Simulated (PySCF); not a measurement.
Static polarisabilities and like-pair C6 coefficients by linear response at CAM-B3LYP/def2-SVPD (PySCF, frozen core in the response, non-relativistic, gas phase), PBE0-D3(BJ)/def2-SVP geometries, one conformer each; atomic units unless stated. Spin–orbit coupling is left out although an atom past zinc is present.

```csv
label,species,α,C6
P,`C=C/C=C\C=C/C#N`,110.3,3484
Q,`FC(Br)(Br)Br`,78.2,2315
R,`Bc1ccc(Cl)cc1`,101.4,3524
S,`F[CH](F)[GeH3]`,47.1,878.1
```

Problem. Estimate the unlike-pair coefficients by the rule C6(AB) = 2·C6(AA)·C6(BB) / [C6(AA)·αB/αA + C6(BB)·αA/αB], and compare with the geometric mean.

Solution. 
```json
{"pair": "PQ", "combination rule": "2812", "geometric mean": "2840", "ratio": "0.990"}
{"pair": "PR", "combination rule": "3489", "geometric mean": "3504", "ratio": "0.996"}
{"pair": "PS", "combination rule": "1726", "geometric mean": "1749", "ratio": "0.987"}
{"pair": "QR", "combination rule": "2853", "geometric mean": "2856", "ratio": "0.999"}
{"pair": "QS", "combination rule": "1425", "geometric mean": "1426", "ratio": "1.000"}
{"pair": "RS", "combination rule": "1754", "geometric mean": "1759", "ratio": "0.997"}
```

The rule is exact for one-pole polarisabilities and never exceeds the geometric mean; the two meet where both partners have the same effective excitation energy. These unlike-pair values are estimates, not computed integrals.

Run times: 4 timed runs behind this (TDDFT CAM-B3LYP/def2-SVPD; inputs of 5 to 15 atoms) took 14 to 64 s of wall time each, on one thread of Arm Neoverse V1 (where recorded). Some hosts were shared with other jobs.
